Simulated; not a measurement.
Results of a calculation; reference values are marked as such.
Species: Cm3.5+. Configuration: [Hg] 5f(up 3.5, down 3.5) 6p(up 2.75, down 2.75) (fractional occupations, a model configuration).

Code: a radial shooting solver on a logarithmic mesh with Libxc functionals. Model: scalar-relativistic Kohn-Sham, PBE, spin-polarised, spherical densities, point nucleus.

Energy parts (eV):
total: -849628.38
kinetic: 1020789.66
electron-nucleus: -2167468.86
Hartree: 310904.86
exchange-correlation: -13854.03

Orbitals (lengths in bohr, moments of r in powers of bohr; <r^-3> diverges for s and p1/2):
| orbital | occ. | eigenvalue (eV) | <r^2> | <r^-3> | <r> |
|---|---|---|---|---|---|
| 1s | 2 | -129017.2 | 0.0002308 | - | 0.01277 |
| 2s | 2 | -24551.15 | 0.003430 | - | 0.05363 |
| 2p | 6 | -20055.57 | 0.003149 | 57120 | 0.05065 |
| 3s | 2 | -6309.066 | 0.02199 | - | 0.1385 |
| 3p | 6 | -5074.980 | 0.02404 | 14090 | 0.1439 |
| 3d | 10 | -4080.829 | 0.02010 | 1502 | 0.1312 |
| 4s | 2 | -1673.212 | 0.1006 | - | 0.2986 |
| 4p | 6 | -1271.210 | 0.1189 | 3790 | 0.3237 |
| 4d | 10 | -893.0944 | 0.1291 | 371.3 | 0.3351 |
| 4f | 14 | -501.1583 | 0.1250 | 84.53 | 0.3275 |
| 5s | 2 | -405.1375 | 0.4196 | - | 0.6128 |
| 5p | 6 | -278.3218 | 0.5378 | 941.7 | 0.6924 |
| 5d | 10 | -151.9001 | 0.7343 | 76.65 | 0.8044 |
| 6s | 2 | -86.7160 | 1.984 | - | 1.334 |
| 6p | 5.5 | -55.8974 | 2.984 | 157.3 | 1.633 |
| 5f | 7 | -37.3427 | 1.680 | 8.845 | 1.183 |

The highest occupied level is 5f at -37.343 eV. The density falls to 0.001 e/bohr^3 at r = 3.37 bohr.

The calculation behind this needed 0.48 s of wall time on one thread (processor not recorded).
